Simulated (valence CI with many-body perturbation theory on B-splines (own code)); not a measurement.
Values are calculated unless marked as measured or tabulated.
# Basis-set convergence for Bh LXIX

Level of theory: configuration interaction combined with many-body perturbation theory (CI+MBPT): three valence electrons over a frozen Dirac-Fock core [Kr], a basis of 7 s, 7 p, 8 d, 6 f, 4 g, 1 h functions for each j, with the one-electron correlation potential Σ1, the two-electron term Σ2, the three-electron term Σ3, Breit, model QED; selected CI, second order for the rest, scaled by the run's own slope (own B-spline code, finite nucleus).

No measured spectrum was set against this ion. As an estimate, large intervals hold to a few tenths of a per cent, small ones and those within an open d or f shell to about a per cent. The list stops below the first excitations out of the core. Only levels of the ground parity were solved; by the run's estimate the other parity begins above the list, which can be wrong where configurations are misplaced.

The reference run has the lowest level (4d3/2^3) J=3/2 and an ionisation energy of 4980.31 eV. Its largest variational space holds 4287 state functions.

Levels are named by their leading jj configuration (3d3/2^4 stands for four electrons in 3d with j = 3/2), which in mixed levels can hold well under half, so a name can repeat and another be missing. Letters in brackets count levels of one name in rising energy.

Changed runs:
A. basis 6 s, 6 p, 5 d, 5 f, 1 g
B. basis 5 s, 5 p, 4 d, 4 f

Excitation energies of the reference run in cm⁻¹, and shifts in cm⁻¹:

| Level | Reference | A | B |
| --- | --- | --- | --- |
| (4d3/2^2 4d5/2) J=5/2 [a] | 980731 | -209 | -609 |
| (4d3/2^2 4d5/2) J=3/2 | 1008700 | -177 | -276 |
| (4d3/2^2 4d5/2) J=9/2 | 1034830 | +7.2 | +186 |
| (4d3/2^2 4d5/2) J=7/2 | 1038900 | -21 | +98 |
| (4d3/2^2 4d5/2) J=1/2 | 1039040 | -92 | +85 |
| (4d3/2^2 4d5/2) J=5/2 [b] | 1169330 | +117 | +821 |
| Ionisation energy (eV) | 4980.31 | -0.05 | -0.14 |

Cost: 3 timed runs behind this took 26 to 31 s of wall time each, on one thread of Arm Neoverse V2. The hosts were shared, so the times are rough.
